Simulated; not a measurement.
Reactions of C₂H₉AlN₂, SMILES `C[N](C)[AlH][NH2]`.

Isolated molecules relaxed with PBE0-D4/def2-TZVP; ΔE leaves out vibrations. CBS: MP2 limit from def2 TZ/QZ plus the TZ coupled-cluster correction, frozen cores. This one scheme is used for every species. Functionals use def2-TZVPP. Triplets are unrestricted, without spin–orbit coupling. For Br, Ge, Se outer-core shells are correlated without core-valence functions, which leaves a few kJ/mol of doubt a bond. Scalar relativity is left out up to krypton. One conformer a species, not always the lowest. Close contacts that the SMILES don't draw, and that count in the energies: Br···B 2.47 Å in `CBCBr`; Br···Al 2.84 Å in `[NH2][AlH][CH2]Br`.

| reaction | CCSD(T)/CBS(def2) (kJ/mol) |
| --- | --- |
| `C[N](C)[AlH][NH2]` → `CN[CH2][AlH][NH2]` | ? |
| `C[N](C)[AlH][NH2]` + `B[SeH]` → `B[Se]C` + `C[NH][AlH][NH2]` | -30 |
| `C[N](C)[AlH][NH2]` + `CS[SiH3]` → `CS[SiH2][AlH][NH2]` + dimethylamine | 79 |
| `C[N](C)[AlH][NH2]` + `F[Si]N([SiH3])[SiH3]` → `[NH2][AlH][N]([SiH3])[SiH3]` + `CN(C)[Si]F` | ? |
| `C[N](C)[AlH][NH2]` + `[CH3][Ge]([OH])([F])[Cl]` → `C[N](C)[AlH][Cl]` + `[CH3][Ge]([NH2])([OH])[F]` | ? |
| `C[N](C)[AlH][NH2]` → `[CH2]` (triplet) + `C[NH][AlH][NH2]` | 406 |
| `C[N](C)[AlH][NH2]` + HCl → `C[N](C)[AlH][Cl]` + NH₃ | -85 |
| `C[N](C)[AlH][NH2]` + `CBCBr` → `[NH2][AlH][CH2]Br` + `CBN(C)C` | -54 |
| `C[N](C)[AlH][NH2]` + `OBS` → `COBS` + `C[NH][AlH][NH2]` | 21 |
| `C[N](C)[AlH][NH2]` → `[NH2][AlH2]` + `C=NC` | 195 |

Question: Fill in the missing values. (Best estimate.)

Answer: the program gave: `C[N](C)[AlH][NH2]` → `CN[CH2][AlH][NH2]`: +100.3 kJ/mol; `C[N](C)[AlH][NH2]` + `F[Si]N([SiH3])[SiH3]` → `[NH2][AlH][N]([SiH3])[SiH3]` + `CN(C)[Si]F`: -29.0 kJ/mol; `C[N](C)[AlH][NH2]` + `[CH3][Ge]([OH])([F])[Cl]` → `C[N](C)[AlH][Cl]` + `[CH3][Ge]([NH2])([OH])[F]`: -23.3 kJ/mol.

Largest T1 diagnostic: 0.014, for `F[Si]N([SiH3])[SiH3]`.

Wall-clock times of runs on species here (2 to 15 atoms): PBE0-D4/def2-TZVPP single point (24 runs), 0.2 to 12 s each on 2 to 4 threads; PBE0-D4/def2-TZVP vibrational analysis (20 runs), 1.5 s to 3.3 min each on 2 to 4 threads, plus one NVIDIA H100 GPU for 2 of the runs. They ran on various AMD EPYC, Arm Neoverse and Intel Xeon processors (where recorded). Some hosts and some GPUs were shared with other jobs. The program was a development build.
